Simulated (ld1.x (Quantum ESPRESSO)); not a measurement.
## Building the TM potential for Mg (Z = 12) (PBEsol, scalar-relativistic).

ld1.x (Quantum ESPRESSO) 7.5 input, shortened:

```
&input
   title='Mg', zed=12., rel=1, dft='PBESOL', iswitch=3,
   config='[Ne] 3s2 3p0 3d-2'
 /
 &inputp
   pseudotype=2, tm=.true., lloc=0,
   nlcc=.false.
 /
3
2P  2  1   6.00   0.00  0.60  0.60  0.0
3D  3  2  -2.00   0.10  0.78  0.78  0.0
2S  1  0   2.00   0.00  0.70  0.70  0.0
 &test
   configts(1)='2s2 2p6 3s2 3p0'
 /
```

Occupied shells without a wave of their own: 3s. They enter only through the test configuration that unscreens the potential.

All-electron outer shells of the reference configuration (PBEsol, scalar-relativistic, ld1.x):

| shell | level (eV) | outermost node (bohr) | outermost maximum (bohr) |
| --- | --- | --- | --- |
| 1s | -1256.64 | – | 0.09 |
| 2s | -79.59 | 0.18 | 0.55 |
| 2p | -46.55 | – | 0.48 |
| 3s | -4.68 | 0.90 | 2.56 |
| 3p | -1.30 | 0.96 | 3.50 |

Question: Does the generator finish with these settings?

Answer: Yes, a potential is produced.

Question: Estimate the cutoffs (Ry, on a coarse ladder) from which the occupation-weighted sum of valence levels, in a spherical-Bessel basis at the reference potential, stays within 10 and 1 mRy of its value at 400 Ry.

Answer: over 300 Ry and over 300 Ry.

Question: What does a ghost test show?

Answer: No extra level below or beside the all-electron valence levels (p, d, s, f tested).

Question: Which valence shell sets the plane-wave cutoff?

Answer: 2p: its level needs over 300 Ry to come within 1 mRy, against 300 Ry for 2s.

Question: Tests: 2s2 2p6 3s1 3p0; 2s2 2p6 3s0 3p0; 2s2 2p6 3s1.5 3p0; 2s1 2p6 3s2 3p0; 2s2 2p6 3s1 3p1; 2s2 2p5 3s2 3p0; 2s2 2p6 3s0 3p2. Which has the largest error in its energy relative to the reference configuration, and how large is it?

Answer: 2s2 2p6 3s0 3p0, with -83 meV (all-electron minus pseudo) on +22.74 eV.

Timing: the calculation behind this took 0.95 s (wall time) on one thread (processor not recorded).
